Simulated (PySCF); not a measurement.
Choosing a molecule for a target property.

Each SMILES stands for a single optimised conformer of the isolated species, non-relativistic unless stated; the electronic structure was computed with PySCF and density fitting.

Dipoles, sizes and rotational constants follow the conformer. The torsions of the flexible species, by atom-mapped SMILES:
- `[CH3:1][N:2]([SiH3:3])[CH2:4][SiH2:5][NH:6][SiH3:7]`: C1–N2–C4–Si5 -67°, N2–C4–Si5–N6 -56°, C4–Si5–N6–Si7 171°
- `[CH3:1][CH2:2][O:3][C@@H:4]([CH3:5])[SiH2:6][SiH:7]([F:8])[F:9]`: C1–C2–O3–C4 164°, C2–O3–C4–C5 74°, O3–C4–Si6–Si7 25°, C4–Si6–Si7–F8 168°
- `[CH3:1][C@@H:2]([O:3][SiH2:4][CH2:5][SiH3:6])[CH:7]([F:8])[F:9]`: C1–C2–O3–Si4 -161°, C2–O3–Si4–C5 168°, O3–Si4–C5–Si6 -175°, C1–C2–C7–F8 51°
- `[CH3:1][CH:2]([CH3:3])[CH2:4][Si@@H:5]([Cl:6])[CH2:7][C:8]#[N:9]`: C1–C2–C4–Si5 62°, C2–C4–Si5–Cl6 52°, C4–Si5–C7–C8 59°
- `[CH3:1][C:2]#[C:3][C:4]#[C:5]/[CH:6]=[CH:7]\[C:8]([CH3:9])=[O:10]`: C6–C7–C8–C9 179°
- `[CH3:1][CH2:2][CH2:3][C@H:4]([F:5])[SiH2:6][CH2:7][Cl:8]`: C1–C2–C3–C4 -176°, C2–C3–C4–F5 65°, C3–C4–Si6–C7 -168°, C4–Si6–C7–Cl8 178°
- `[CH2:1]=[CH:2][N:3]([SiH3:4])[C@@H:5]([CH3:6])[CH2:7][CH3:8]`: C1–C2–N3–Si4 -1°, C2–N3–C5–C6 -62°, N3–C5–C7–C8 60°

The conformers of `CCC[C@H]1CN[SiH2]C1` and `CCCN1CCC[SiH2]1` aren't listed.

Question: Wanted: HOMO energy between -8.4 eV and -8 eV (PBE0/pcSseg-1) and HOMO–LUMO gap above 7 eV (PBE0/pcSseg-1), at GFN2-xTB geometries. Which candidate meets both?
A. `CCC[C@H]1CN[SiH2]C1`
B. `CC#CC#C/C=C\C(C)=O`
C. `[SiH3]N(C)C[SiH2]N[SiH3]`
D. `CCCN1CCC[SiH2]1`
E. `C[C@@H](O[SiH2]C[SiH3])C(F)F`
F. `CCO[C@@H](C)[SiH2][SiH](F)F`
G. `CC(C)C[Si@@H](Cl)CC#N`

Answer: E. Computed values:
| species | HOMO energy | HOMO–LUMO gap |
| --- | --- | --- |
| CC(C)C[Si@@H](Cl)CC#N | -8.62 eV | 8.81 eV |
| C[C@@H](O[SiH2]C[SiH3])C(F)F | -8.27 eV | 8.68 eV |
| CCO[C@@H](C)[SiH2][SiH](F)F | -7.88 eV | 7.51 eV |
| CC#CC#C/C=C\C(C)=O | -6.60 eV | 4.29 eV |
| CCC[C@H]1CN[SiH2]C1 | -6.45 eV | 7.37 eV |
| [SiH3]N(C)C[SiH2]N[SiH3] | -6.19 eV | 6.32 eV |
| CCCN1CCC[SiH2]1 | -6.07 eV | 6.89 eV |

Question: Wanted: dipole moment below 2 D (PBE0/pcSseg-1) and smallest rotational constant above 0.5 GHz (GFN2-xTB), at GFN2-xTB geometries. Which candidate meets both?
A. `CCC[C@H](F)[SiH2]CCl`
B. `CCO[C@@H](C)[SiH2][SiH](F)F`
C. `C[C@@H](O[SiH2]C[SiH3])C(F)F`
D. `[SiH3]N([C@@H](C)CC)C=C`

Answer: D. Computed values:
```csv
species,dipole moment,smallest rotational constant
[SiH3]N([C@@H](C)CC)C=C,1.53 D,1.129 GHz
C[C@@H](O[SiH2]C[SiH3])C(F)F,1.69 D,0.386 GHz
CCC[C@H](F)[SiH2]CCl,2.41 D,0.457 GHz
CCO[C@@H](C)[SiH2][SiH](F)F,3.97 D,0.569 GHz
```

Run times: 9 timed runs behind this (PBE0/pcSseg-1 NMR shielding; inputs of 18 to 23 atoms) needed 27 s to 2.6 min of wall time each (median 62 s), on one thread of various Arm Neoverse and Intel Xeon processors. The hosts were shared, so the times are rough.
